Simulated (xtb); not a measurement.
HCu, charge +2, singlet, geometry from GFN2-xTB of the parent state (such geometries of metal compounds can be far from the true shape) (the multiplicity is a formal guess); GFN2-xTB in xtb 6.7.1.

Input for xtb:
```
$ xtb mol.xyz --gfn 2 --chrg 2 --uhf 0 --json

# file mol.xyz
2

Cu    -0.00000000    -0.00000000    -0.04926702
H      0.00000000     0.00000000     1.42874357
```

Output, abridged:

```
   ID    Z sym.   atoms
    1   29 Cu     1
    2    1 H      2

           -------------------------------------------------
          |                Calculation Setup                |
           -------------------------------------------------

           -------------------------------------------------
          |                 G F N 2 - x T B                 |
           -------------------------------------------------

          ...................................................
          :                      SETUP                      :
          :.................................................:
          :  # basis functions                  11          :
          :  # atomic orbitals                  10          :
          :  # shells                            4          :
          :  # electrons                        10          :
          :  max. iterations                   250          :
          :  Hamiltonian                  GFN2-xTB          :
          :  restarted?                      false          :
          :  GBSA solvation                  false          :
          :  PC potential                    false          :
          :  electronic temp.          300.0000000     K    :
          :  accuracy                    1.0000000          :
          :  -> integral cutoff          0.2500000E+02      :
          :  -> integral neglect         0.1000000E-07      :
          :  -> SCF convergence          0.1000000E-05 Eh   :
          :  -> wf. convergence          0.1000000E-03 e    :
          :  Broyden damping             0.4000000          :
          :  net charge                          2          :
          :  unpaired electrons                  0          :
          ...................................................

 iter      E             dE          RMSdq      gap      omega  full diag
   1     -2.9278918 -0.292789E+01  0.122E+01    3.87       0.0  T
   2     -2.9942732 -0.663814E-01  0.943E+00    1.29       1.0  T
   3     -2.9951748 -0.901633E-03  0.719E+00    1.24       1.0  T
   4     -2.9959589 -0.784063E-03  0.843E-01    1.24       1.0  T
   5     -2.9962050 -0.246113E-03  0.768E-01    1.21       1.0  T
   6     -2.9963422 -0.137245E-03  0.273E-01    1.14       1.0  T
   7     -2.9962336  0.108622E-03  0.387E-01    1.12       1.0  T
   8     -2.9964027 -0.169081E-03  0.448E-02    1.17       1.6  T
   9     -2.9964024  0.289457E-06  0.171E-02    1.17       4.1  T
  10     -2.9964027 -0.299885E-06  0.488E-03    1.17      14.5  T
  11     -2.9964027 -0.258543E-07  0.246E-04    1.17     287.5  T
  12     -2.9964027 -0.622271E-10  0.674E-05    1.17    1049.2  T

   *** convergence criteria satisfied after 12 iterations ***

         :::::::::::::::::::::::::::::::::::::::::::::::::::::
         ::                     SUMMARY                     ::
         :::::::::::::::::::::::::::::::::::::::::::::::::::::
         :: total energy              -2.992606609524 Eh    ::
         :: gradient norm              0.037566984547 Eh/a0 ::
         :: HOMO-LUMO gap              1.165672950490 eV    ::
         ::.................................................::
         :: SCC energy                -2.996402731236 Eh    ::
         :: -> isotropic ES            0.607010554245 Eh    ::
         :: -> anisotropic ES         -0.008882498258 Eh    ::
         :: -> anisotropic XC         -0.010975000856 Eh    ::
         :: -> dispersion             -0.000055462722 Eh    ::
         :: repulsion energy           0.003796121712 Eh    ::
         :: add. restraining           0.000000000000 Eh    ::
         :: total charge               2.000000000323 e     ::
         :::::::::::::::::::::::::::::::::::::::::::::::::::::

           -------------------------------------------------
          |                Property Printout                |
           -------------------------------------------------

    * Orbital Energies and Occupations

         #    Occupation            Energy/Eh            Energy/eV
      -------------------------------------------------------------
         1        2.0000           -1.1055559             -30.0837
         2        2.0000           -1.0814494             -29.4277
         3        2.0000           -1.0814494             -29.4277
         4        2.0000           -1.0653481             -28.9896
         5        2.0000           -1.0653481             -28.9896 (HOMO)
         6                         -1.0225104             -27.8239 (LUMO)
         7                         -0.6893957             -18.7594
         8                         -0.5702862             -15.5183
         9                         -0.5702862             -15.5183
        10                          0.0019300               0.0525
      -------------------------------------------------------------
                  HL-Gap            0.0428377 Eh            1.1657 eV
             Fermi-level           -1.0436125 Eh          -28.3981 eV

     #   Z          covCN         q      C6AA      α(0)
     1  29 Cu       0.901     1.458   128.734    25.906
     2   1 H        0.901     0.542     0.288     0.839

 Mol. C6AA /au·bohr⁶  :        140.629236
 Mol. C8AA /au·bohr⁸  :      10916.054082
 Mol. α(0) /au        :         26.745466

Wiberg/Mayer (AO) data.
largest (>0.10) Wiberg bond orders for each atom

 ---------------------------------------------------------------------------
     #   Z sym  total        # sym  WBO       # sym  WBO       # sym  WBO
 ---------------------------------------------------------------------------
     1  29 Cu   0.706 --     2 H    0.706
     2   1 H    0.706 --     1 Cu   0.706
 ---------------------------------------------------------------------------

Topologies differ in total number of bonds
Writing topology from bond orders to xtbtopo.mol

molecular dipole:
                 x           y           z       tot (Debye)
 q only:        0.000       0.000       1.328
   full:        0.000      -0.000       0.703       1.787
molecular quadrupole (traceless):
                xx          xy          yy          xz          yz          zz
 q only:       -1.983       0.000      -1.983       0.000       0.000       3.966
  q+dip:       -2.304       0.000      -2.304      -0.000       0.000       4.609
   full:       -1.684       0.000      -1.684      -0.000       0.000       3.369

           -------------------------------------------------
          | TOTAL ENERGY               -2.992606609524 Eh   |
          | GRADIENT NORM               0.037566984547 Eh/α |
          | HOMO-LUMO GAP               1.165672950490 eV   |
           -------------------------------------------------

normal termination of xtb
```
